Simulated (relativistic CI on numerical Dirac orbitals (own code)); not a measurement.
Calculated at this level of theory: Dirac-Coulomb-Breit CI, separate exchange-only KLI orbitals for each configuration, a model potential for QED, unscaled Slater integrals (own radial code, finite nucleus).

Configurations in the expansion (outside the closed core [Ne]): 3s2 3p6 3d10, 3s2 3p6 3d9 4s, 3s2 3p6 3d9 4p, 3s2 3p6 3d9 4d, 3s2 3p5 3d10 4s, 3s2 3p6 3d9 4f, 3s2 3p6 3d8 4s2, 3s2 3p5 3d10 4p, 3s2 3p6 3d8 4s 4p, 3s2 3p5 3d10 4d, 3s2 3p6 3d8 4s 4d, 3s2 3p6 3d9 5s, 3s2 3p6 3d8 4p2, 3s2 3p5 3d9 4s2, 3s2 3p5 3d10 4f, 3s2 3p6 3d9 5p, 3s 3p6 3d10 4s, 3s2 3p6 3d8 4p 4d, 3s2 3p6 3d9 5d, 3s2 3p5 3d9 4s 4p, 3s2 3p6 3d9 5f, 3s2 3p6 3d9 5g, 3s2 3p6 3d8 4d2, 3s 3p6 3d10 4p, 3s2 3p5 3d9 4s 4d, 3s2 3p5 3d9 4p2, 3s2 3p4 3d10 4s2, 3s2 3p6 3d9 6s, 3s 3p6 3d9 4s2, 3s2 3p5 3d10 5s, 3s 3p6 3d10 4d, 3s2 3p5 3d9 4p 4d, 3s2 3p6 3d9 6p, 3s2 3p6 3d9 6d, 3s2 3p4 3d10 4s 4p, 3s2 3p5 3d10 5p. Levels of other configurations are missing.

At this charge energies of transitions that change n are usually good to better than 1 %, and those within a shell (Δn = 0) to a few per cent.

Outline of the computed level scheme of Rf LXXVII. Lowest level of each configuration: 3s2 3p6 3d10 1S_0 at 0.00 eV; 3s2 3p6 3d9 4s 3D_3 at 3473.65 eV; 3s2 3p6 3d9 4p 3P°_2 at 3655.10 eV; 3s2 3p5 3d10 4s 3P°_2 at 4428.57 eV; 3s2 3p6 3d9 4d 3P_1 at 4535.93 eV; 3s2 3p5 3d10 4p 3D_2 at 4614.28 eV; 3s2 3p6 3d9 4f 3P°_0 at 4914.55 eV.

Some strong electric-dipole decays among the lowest 45 levels: 3s2 3p5 3d10 4s 1P°_1 → 3s2 3p6 3d10 1S_0 (1.2e+14 s⁻¹); 3s2 3p6 3d9 4p 1P°_1 → 3s2 3p6 3d10 1S_0 (8.9e+13 s⁻¹); 3s2 3p6 3d9 4p 3D°_1 → 3s2 3p6 3d10 1S_0 (5.5e+13 s⁻¹); 3s2 3p5 3d10 4p 3P_1 → 3s2 3p6 3d9 4p 3P°_2 (1.5e+13 s⁻¹); 3s2 3p6 3d9 4d 3G_3 → 3s2 3p6 3d9 4p 3F°_2 (1.3e+13 s⁻¹); 3s2 3p6 3d9 4d 3G_4 → 3s2 3p6 3d9 4p 3F°_3 (1.3e+13 s⁻¹); 3s2 3p6 3d9 4p 3F°_3 → 3s2 3p6 3d9 4s 3D_2 (1.1e+13 s⁻¹); 3s2 3p6 3d9 4p 3F°_4 → 3s2 3p6 3d9 4s 3D_3 (1.1e+13 s⁻¹).

LS names give the leading component of a level, which can be under half, so a name can repeat, a term be missing and a line seem to break the LS rules.

Run time: the calculation behind this took 4.3 s of wall time on one thread (processor not recorded).
